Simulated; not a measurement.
Species: neutral lawrencium. Configuration: [Rn] 5f14 6d1 7s1 7p1 (not the ground configuration). Method: scalar-relativistic Kohn-Sham, PBE, spin-polarised, spherical densities, point nucleus; open shells are filled with parallel spins first (spin-orbit coupling, left out, can overturn this in heavy ions); computed with a radial shooting solver on a logarithmic mesh with Libxc functionals.

Unscreened Slater integrals over Kohn-Sham orbitals (eV). They are taken over the spin-up orbitals.

integral     value
F0(7p,7p)   4.8034
F2(7p,7p)   2.5752
F0(7p,6d)   5.7052
F2(7p,6d)   2.2518
G1(7p,6d)   1.9280
G3(7p,6d)   1.2893
F0(7p,7s)   5.6127
G1(7p,7s)   2.7885
F0(7p,5f)   6.3002
F2(7p,5f)  0.73059
G2(7p,5f)  0.17803
G4(7p,5f)  0.15582
F0(6d,6d)   8.3027
F2(6d,6d)   4.0898
F4(6d,6d)   2.6172
F0(6d,7s)   7.6857
G2(6d,7s)   3.3437
F0(6d,5f)   10.987
F2(6d,5f)   2.7227
F4(6d,5f)   1.3004
G1(6d,5f)   1.2996
G3(6d,5f)  0.96931
G5(6d,5f)  0.72773
F0(7s,7s)   7.3245
F0(7s,5f)   9.3605
G3(7s,5f)  0.42960
F0(5f,5f)   25.000
F2(5f,5f)   12.336
F4(5f,5f)   8.0529
F6(5f,5f)   5.9160

Derived for the open shells (J is the average intra-shell exchange parameter used in DFT+U). 6d: Racah B = F2/49 - 5 F4/441 = 0.05379 eV, C = 35 F4/441 = 0.2077 eV, C/B = 3.86, F4/F2 = 0.640, J = (F2 + F4)/14 = 0.4791 eV. 7p: J = F2/5 = 0.5150 eV.

The run behind this took 0.84 s (wall time) on one thread (processor not recorded).
